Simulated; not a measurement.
Reactions of `BC(F)[SiH](N)F`.

Computed with an electronic-structure code on PBE0-D4/def2-TZVP structures; ΔE is electronic, products minus reactants. CBS: MP2 limit from def2 TZ/QZ plus the TZ coupled-cluster correction, frozen cores. This one scheme is used for every species. DFT in def2-TZVPP. One conformer a species, not always the lowest. Close contacts that the SMILES don't draw, and that count in the energies: O···B 1.73 Å in `BC(=O)CO`; Cl···B 2.15 Å in `BC(F)Cl`.

```
                                                                            reaction  MP2/CBS(def2) (eV)  ωB97M-V (eV)  PBE-D4 (eV)  ωB97X-V (eV)  CCSD(T)/CBS(def2) (eV)
                               `B[C@@H](F)[Si@@H](N)F` + H–F → `BC(F)F` + `N[SiH2]F`                0.94          0.78         0.84          0.70                    0.85
                  `B[C@@H](F)[Si@@H](N)F` + `C=C(S)Cl` → `BSC(=C)Cl` + `N[SiH](F)CF`               -0.86         -0.75        -0.83         -0.76                   -0.83
`B[C@@H](F)[Si@@H](N)F` + `C[SiH2][NH][AlH2]` → `BC[SiH2][NH][AlH2]` + `N[SiH](F)CF`                0.00          0.05         0.07          0.04                    0.01
                              `B[C@@H](F)[Si@@H](N)F` + `BS` → `BSB` + `N[SiH](F)CF`               -0.54         -0.41        -0.40         -0.44                   -0.50
                      `B[C@@H](F)[Si@@H](N)F` + `O=CCO` → `BC(=O)CO` + `N[SiH](F)CF`                0.17          0.16         0.14          0.16                    0.17
               `B[C@@H](F)[Si@@H](N)F` + `[AlH2][SH]` → `B[S][AlH2]` + `N[SiH](F)CF`               -0.68         -0.57        -0.59         -0.59                   -0.64
                      `B[C@@H](F)[Si@@H](N)F` + silanol → `BO[SiH3]` + `N[SiH](F)CF`               -1.23         -1.20        -1.12         -1.21                   -1.23
                              `B[C@@H](F)[Si@@H](N)F` + HCl → `BC(F)Cl` + `N[SiH2]F`                0.50          0.54         0.40          0.54                    0.53
```

Largest T1 diagnostic: 0.015, for `BS`.

Wall-clock times of runs on species here (2 to 14 atoms): PBE-D4/def2-TZVPP single point (19 runs), 0.2 to 3.6 s each; PBE0-D4/def2-TZVPP single point (19 runs), 0.15 to 7 s each; wB97X-V/def2-TZVPP single point (19 runs), 0.4 to 12 s each; wB97M-V/def2-TZVPP single point (19 runs), 0.55 to 17 s each; CCSD(T)/def2-TZVPP single point (19 runs), 0.25 s to 13 min each; PBE0-D4/def2-TZVP vibrational analysis (17 runs), 1.2 s to 3.5 min each. They ran on 2 to 4 threads of various AMD EPYC, Arm Neoverse and Intel Xeon processors (where recorded). Some hosts were shared, so the times are rough. The program was a development build.
